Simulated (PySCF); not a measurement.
Job file and geometry (Å, from PBE0-D3(BJ)/def2-SVP) of an NMR shielding run on `C1CCC([SiH]2C[SiH2]C2)C1`, C₇H₁₆Si₂, PySCF 2.14.0, density-fitted response routines, GIAO PBE0/pcSseg-1 NMR shielding, non-relativistic, gas phase; density fitting, a coarse starting grid and PySCF grid level 2 are the driver's defaults:

```
$ OMP_NUM_THREADS=1 python probes_run.py task.json out

{"job": {"kind": "nmr", "xc": "PBE0", "basis": "pcSseg-1"}, "charge": 0, "multiplicity": 1}
C     -2.209287    -0.750414     1.314548
C     -2.698015     0.652798     0.890338
C     -1.594351     1.229540    -0.018170
C     -0.782755     0.012581    -0.482607
Si     0.923653     0.417512    -1.172137
C      2.091459     1.126449     0.161088
Si     2.995131    -0.549059     0.144159
C      2.022444    -1.128204    -1.386057
C     -0.780860    -0.874880     0.768268
H     -2.844999    -1.527446     0.861615
H     -2.253403    -0.905284     2.403146
H     -2.885668     1.305818     1.756110
H     -3.651202     0.581483     0.344587
H     -1.993660     1.821192    -0.855937
H     -0.944248     1.906140     0.563971
H     -1.345636    -0.509158    -1.280688
H      0.802151     1.266087    -2.402518
H      2.716729     1.957181    -0.202614
H      1.632085     1.435870     1.112046
H      4.479006    -0.468053    -0.041423
H      2.709908    -1.369339     1.363225
H      2.631209    -1.111922    -2.304126
H      1.519980    -2.104783    -1.324096
H     -0.060276    -0.480484     1.507233
H     -0.488532    -1.916253     0.564118
```

Question: What does the program print?

Answer: 
```
coarse grid: 20776 points
cycle   1  E = -854.5937642165  dE =  7.918e-01  |g| = 5.807e-01  |ddm| = 4.453e+00
cycle   2  E = -854.5443753913  dE =  4.939e-02  |g| = 7.197e-01  |ddm| = 1.215e+00
cycle   3  E = -854.6823999218  dE = -1.380e-01  |g| = 4.981e-02  |ddm| = 7.670e-01
cycle   4  E = -854.6829558104  dE = -5.559e-04  |g| = 1.680e-02  |ddm| = 7.916e-02
cycle   5  E = -854.6830132084  dE = -5.740e-05  |g| = 6.961e-03  |ddm| = 2.637e-02
cycle   6  E = -854.6830258034  dE = -1.259e-05  |g| = 1.173e-03  |ddm| = 8.321e-03
cycle   7  E = -854.6830261596  dE = -3.562e-07  |g| = 2.534e-04  |ddm| = 1.583e-03
final grid: 188264 points
cycle   8  E = -854.7379562710  dE = -4.502e-05  |g| = 9.446e-03  |ddm| = 3.921e-02
cycle   9  E = -854.7379398642  dE =  1.641e-05  |g| = 1.245e-02  |ddm| = 2.016e-02
cycle  10  E = -854.7379797969  dE = -3.993e-05  |g| = 4.967e-04  |ddm| = 1.154e-02
cycle  11  E = -854.7379798393  dE = -4.238e-08  |g| = 2.079e-04  |ddm| = 7.699e-04
cycle  12  E = -854.7379798496  dE = -1.027e-08  |g| = 6.232e-05  |ddm| = 2.927e-04
cycle  13  E = -854.7379798505  dE = -9.609e-10  |g| = 1.252e-05  |ddm| = 7.887e-05
converged SCF energy = -854.7379798505

GIAO shielding tensors (ppm)
atom      isotropic    diamagn.    paramagn.     s11        s22        s33       span
  0 C      156.601     248.002     -91.401    128.011    166.586    175.205     47.194
  1 C      158.040     247.866     -89.826    127.175    171.208    175.737     48.561
  2 C      154.692     248.679     -93.987    125.389    165.341    173.346     47.958
  3 C      156.298     253.575     -97.276    138.437    161.479    168.979     30.542
  4 Si     352.384     881.885    -529.501    312.345    367.134    377.672     65.327
  5 C      194.647     258.079     -63.432    184.851    197.007    202.083     17.232
  6 Si     383.315     879.393    -496.078    348.498    372.227    429.219     80.721
  7 C      190.963     259.422     -68.460    180.511    191.887    200.490     19.979
  8 C      153.042     249.206     -96.164    127.694    162.743    168.689     40.995
  9 H       29.746      30.027      -0.282     24.194     27.780     37.263     13.070
 10 H       29.500      29.373       0.127     24.365     27.145     36.989     12.624
 11 H       29.593      28.888       0.705     24.431     27.233     37.116     12.685
 12 H       29.635      28.962       0.673     24.111     27.453     37.341     13.230
 13 H       29.644      31.064      -1.420     23.983     28.021     36.929     12.947
 14 H       30.111      32.551      -2.440     24.209     30.567     35.557     11.348
 15 H       30.446      34.175      -3.729     26.599     28.167     36.573      9.974
 16 H       26.076      30.389      -4.313     22.535     24.433     31.260      8.724
 17 H       30.909      30.054       0.856     26.467     27.512     38.749     12.282
 18 H       31.138      32.996      -1.858     26.021     30.153     37.238     11.217
 19 H       26.237      28.000      -1.763     22.419     23.975     32.317      9.899
 20 H       26.441      29.078      -2.637     23.831     24.538     30.955      7.125
 21 H       30.726      29.697       1.029     26.583     27.157     38.438     11.854
 22 H       31.047      32.736      -1.689     25.861     29.562     37.718     11.857
 23 H       30.106      34.120      -4.014     23.966     30.510     35.841     11.875
 24 H       29.513      33.202      -3.689     23.644     29.232     35.664     12.020
```

Size and cost of the density-fitted run: 247 basis functions, 77 s wall time on 1 thread of an Arm Neoverse V1, shared host; peak memory 1.2 GiB.
